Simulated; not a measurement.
A set of related gas-phase steps

Each structure stands at its B3LYP-D3(BJ)/def2-TZVP stationary point, reached from a drawn start (curvature not checked).

(1), BCl2 (SMILES Cl[B]Cl) (charge 0, multiplicity 2):
```xyz
3

Cl    -1.3774     0.7304    -0.0163
B     -0.0952    -0.3767    -0.3541
Cl     1.4727    -0.3537     0.3704
```

(2), O2 (SMILES O=O) (charge 0, multiplicity 3):
```csv
atom,x (Å),y (Å),z (Å)
O,0.4725,-0.2177,-0.3032
O,-0.4725,0.2177,0.3032
```

(3), BClO (SMILES O=BCl) (charge 0, multiplicity 1):
```xyz
3

Cl    -1.390    -0.003    -0.628
B      0.146     0.000     0.066
O      1.244     0.003     0.562
```

(4): Cl atom, charge 0, multiplicity 2.

(5), B2Cl4 (SMILES ClB(Cl)B(Cl)Cl) (charge 0, multiplicity 1, Z-matrix in Å and degrees):
```
B
B 1 1.7108
Cl 1 1.7473 2 120.62
Cl 2 1.7473 1 120.62 3 0.00
Cl 2 1.7473 1 120.62 3 180.00
Cl 1 1.7473 2 120.62 4 -180.00
```

(6), B3Cl3O3 (SMILES ClB1OB(Cl)OB(Cl)O1) (charge 0, multiplicity 1):
```xyz
9

Cl    -2.25440    -2.15028    -0.13931
B     -0.99191    -0.94616    -0.06129
O     -0.31254    -0.58906    -1.19814
B      0.67912     0.35667    -1.13768
Cl     1.54348     0.81074    -2.58563
O      0.99120     0.94546     0.06123
B      0.31278     0.58939     1.19895
Cl     0.71090     1.33963     2.72489
O     -0.67864    -0.35649     1.13688
```

```json
[
 {"step": "(1) + 0.5 (2) → (3) + (4)", "quantity": "reaction energy", "PBE/def2-TZVPP (eV)": "-1.801", "r2SCAN/def2-TZVPP (eV)": "-1.760", "PBE0/def2-TZVPP (eV)": "-1.866", "wB97M-V/def2-TZVPP (eV)": "-2.205", "CCSD(T)/cc-pV(T+d)Z (eV)": "-2.307"},
 {"step": "(5) → 2 (1)", "quantity": "reaction energy", "PBE/def2-TZVPP (eV)": "4.076", "r2SCAN/def2-TZVPP (eV)": "3.946", "PBE0/def2-TZVPP (eV)": "4.111", "wB97M-V/def2-TZVPP (eV)": "4.482", "CCSD(T)/cc-pV(T+d)Z (eV)": "4.296"},
 {"step": "3 (3) → (6)", "quantity": "reaction energy", "PBE/def2-TZVPP (eV)": "-5.263", "r2SCAN/def2-TZVPP (eV)": "-5.858", "PBE0/def2-TZVPP (eV)": "-5.895", "wB97M-V/def2-TZVPP (eV)": "-5.873", "CCSD(T)/cc-pV(T+d)Z (eV)": "-5.749"}
]
```

Right side less left side. No zero-point or thermal terms; singlets are restricted closed shells; open shells are unrestricted; no spin–orbit coupling. One arrangement of each flexible species, with no search for the lowest. B2Cl4 (5) is planar here, whereas the free molecule is staggered, so the energy of splitting it comes out slightly too low at each level.

Correlated levels freeze the cores.

Run with an electronic-structure code. Each number belongs to the level named beside it.

At CCSD(T)/cc-pV(T+d)Z the steps run from -5.749 (3 (3) → (6)) to 4.296 eV ((5) → 2 (1)); 2 of 3 are downhill as written. PBE/def2-TZVPP, r2SCAN/def2-TZVPP, PBE0/def2-TZVPP, wB97M-V/def2-TZVPP give the same order. Counted from CCSD(T)/cc-pV(T+d)Z, which is the highest level that all steps share and no exact value, the absolute differences over these 3 steps have mean and median 0.404 and 0.486 (PBE/def2-TZVPP), 0.335 and 0.350 (r2SCAN/def2-TZVPP), 0.257 and 0.184 (PBE0/def2-TZVPP), 0.137 and 0.124 (wB97M-V/def2-TZVPP) eV; wB97M-V/def2-TZVPP lies nearest by the mean. Of the three steps, PBE/def2-TZVPP has its own largest difference for (1) + 0.5 (2) → (3) + (4), 0.506 eV; r2SCAN/def2-TZVPP differs by still more there.

The steps were written down ahead of the runs, not picked by their results: 3 of 3 stand here.
